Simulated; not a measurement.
Cost and result up the ladder for Ga(THF)Et3 (C₁₀H₂₃GaO) (35 atoms). The state is a singlet with charge 0. Geometry: PBE-D4/def2-SVP.

```xyz
35

Ga   -0.620    0.517   -0.579
O    -0.106   -0.799    1.120
C     0.984   -0.452    2.006
C     2.068   -1.538    1.811
C     1.438   -2.532    0.807
C    -0.054   -2.223    0.909
H     0.599   -0.433    3.048
H     1.311    0.570    1.735
H     3.012   -1.112    1.421
H     2.302   -2.030    2.776
H     1.791   -2.324   -0.222
H     1.670   -3.589    1.043
H    -0.641   -2.443   -0.003
H    -0.530   -2.736    1.776
C     0.927    0.064   -1.791
C     0.894    0.861   -3.104
H     0.914   -1.026   -2.016
H     1.884    0.257   -1.256
H     1.744    0.621   -3.782
H    -0.036    0.670   -3.681
H     0.933    1.957   -2.924
C    -0.558    2.276    0.400
C     0.760    3.052    0.293
H    -0.825    2.097    1.466
H    -1.395    2.894    0.004
H     0.745    4.021    0.841
H     1.625    2.477    0.694
H     1.018    3.285   -0.762
C    -2.423   -0.292   -0.943
C    -3.375   -0.271    0.259
H    -2.311   -1.326   -1.339
H    -2.862    0.287   -1.787
H    -4.382   -0.684    0.029
H    -2.974   -0.858    1.114
H    -3.529    0.761    0.640
```

The program on 4 threads of Arm Neoverse V1 on a shared host. Times are rough, and most runs start from the orbitals of an earlier one. PBE0-D4/def2-TZVP serves as the yardstick here, not as an exact answer. Differences are given only for rows in sets of like size (and for xTB, whose basis is part of the method), since another set adds its own error. Binding counts from free atoms at the same level (Ga doublet, O triplet, C triplet, H doublet; other spins of the atoms weren't run), without zero-point energy or a counterpoise term.

Correlated methods freeze 20 core orbitals; core or outer-core shells of Ga are correlated, in sets that lack core-valence functions. The rows differ in basis, and correlated rows in double-zeta sets carry the largest basis error.

Correlated methods converge slowly with the basis, most of all in double-zeta sets.

| level | functions | wall time |
| --- | --- | --- |
| PBE-D4/def2-SVP | 301 | 8 s |
| PBE-D4/def2-TZVP | 527 | 16 s |
| MP2/def2-SVP | 301 | 18 s |
| PBE0-D4/def2-SVP | 301 | 19 s |
| r2SCAN-D4/def2-TZVP | 527 | 30 s |
| PBE0-D4/def2-TZVP (with forces) | 527 | 72 s |

Problem. Estimate what each level gives for the binding energy per atom (eV).

Solution. 
| level | binding energy per atom (eV) | difference from PBE0-D4/def2-TZVP (eV) |
| --- | --- | --- |
| PBE-D4/def2-SVP | 4.14 | – |
| PBE-D4/def2-TZVP | 4.10 | 0.05 |
| MP2/def2-SVP | 3.91 | – |
| PBE0-D4/def2-SVP | 4.10 | – |
| r2SCAN-D4/def2-TZVP | 4.04 | -0.02 |
| PBE0-D4/def2-TZVP (with forces) | 4.05 | 0.00 |
